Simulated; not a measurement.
Reactions of `C#CCC(=O)O`.

Computed with an electronic-structure code on PBE0-D4/def2-TZVP structures; ΔE is electronic, products minus reactants. CCSD(T)/CBS is the MP2 limit (def2-TZVPP, def2-QZVPP) plus CCSD(T) − MP2 in def2-TZVPP, frozen cores. This one scheme is used for every species. DFT in def2-TZVPP. Triplets are unrestricted, without spin–orbit coupling. Elements past krypton have def2 core potentials. For Te outer-core shells are correlated without core-valence functions, which leaves a few kJ/mol of doubt a bond. Each species was taken in one conformer, which may not be the lowest.

```tsv
reaction	ωB97M-V (kJ/mol)	CCSD(T)/CBS(def2) (kJ/mol)
`C#CCC(=O)O` + `C=COC` → `C#CCOC=C` + `CC(=O)O`	-7	-7
`C#CCC(=O)O` + CH₄ → `C#CCC(C)=O` + H₂O	49	38
`C#CCC(=O)O` → `C#CCOC=O`	68	67
`C#CCC(=O)O` + H₂Te → `C#CC[TeH]` + `O=CO`	19	10
`C#CCC(=O)O` + CH₄ → `C#CCC` + `O=CO`	24	22
`C#CCC(=O)O` → `C=C1CC(=O)O1`	-38	-26
`C#CCC(=O)O` + CH₃OH → `COCC(=O)O` + `C#C`	49	52
`C#CCC(=O)O` → `C#CC(=O)O` + `[CH2]` (triplet)	461	457
`C#CCC(=O)O` + `CBO` → `CBOC(=O)O` + `C#CC`	-2	3
`C#CCC(=O)O` → `OC=C=C1CO1`	212	219
```

Largest T1 diagnostic: 0.016, for `C#CC(=O)O`.

Wall times of runs on species here (3 to 12 atoms): PBE0-D4/def2-TZVPP single point (22 runs), 0.2 to 3.2 s each; PBE0-D4/def2-TZVP vibrational analysis (18 runs), 0.8 s to 2.8 min each. They ran on 2 to 4 threads of various AMD EPYC, Arm Neoverse and Intel Xeon processors (where recorded). Some hosts were shared with other jobs. The program was a development build.
